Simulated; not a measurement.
Values are calculated unless marked as measured or tabulated.
S II, configuration [Ne] 3s2 3p2.75 3d0.25 (fractional occupations, a model configuration). Level of theory: non-relativistic Kohn-Sham, BLYP, spin-unpolarised, spherical densities, point nucleus (a radial shooting solver on a logarithmic mesh with Libxc functionals).

X-ray form factor f0, the Fourier transform of the density (f0(0) = 15):

sin(theta)/lambda (1/angstrom),f0 (electrons)
0.05,14.590
0.1,13.565
0.15,12.290
0.2,11.039
0.25,9.963
0.3,9.099
0.4,7.874
0.5,6.996
0.6,6.217
0.8,4.758
1,3.551
1.25,2.525
1.5,1.932
2,1.408

The run behind this took 0.07 s of wall time on one thread (processor not recorded).
